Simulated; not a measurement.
Task: U II, 91 electrons, occupied as [Rn] 5f3 7s2. All-electron calculation, scalar-relativistic Kohn-Sham, HCTH/407, spin-unpolarised, spherical densities, finite nucleus; Fermi nuclear charge, rms radius 5.8571 fm. Program: a radial shooting solver on a logarithmic mesh with Libxc functionals. Some entries of the table are withheld. Estimate them.

| orbital | occ. | eigenvalue (hartree) | <r> (bohr) |
|---|---|---|---|
| 1s | 2 | -4259.169 | 0.01366 |
| 2s | 2 | -797.2786 | 0.05734 |
| 2p | 6 | -663.2536 | 0.05339 |
| 3s | 2 | (1) | 0.1479 |
| 3p | 6 | -164.4239 | 0.1520 |
| 3d | 10 | -131.9857 | 0.1383 |
| 4s | 2 | (2) | 0.3202 |
| 4p | 6 | -39.46471 | 0.3447 |
| 4d | 10 | -27.16343 | 0.3575 |
| 4f | 14 | -14.10961 | (3) |
| 5s | 2 | -11.71443 | 0.6665 |
| 5p | 6 | (4) | 0.7500 |
| 5d | 10 | -3.95488 | 0.8806 |
| 6s | 2 | -2.04726 | 1.466 |
| 6p | 6 | -1.13580 | 1.797 |
| 5f | 3 | -0.41471 | 1.432 |
| 7s | 2 | -0.36266 | 3.720 |

Result: 
(1) 3s eigenvalue (hartree): -201.6658
(2) 4s eigenvalue (hartree): -51.64953
(3) 4f <r> (bohr): 0.3538
(4) 5p eigenvalue (hartree): -7.93962

Time and hardware: the run behind this took 0.21 s on one thread (processor not recorded).
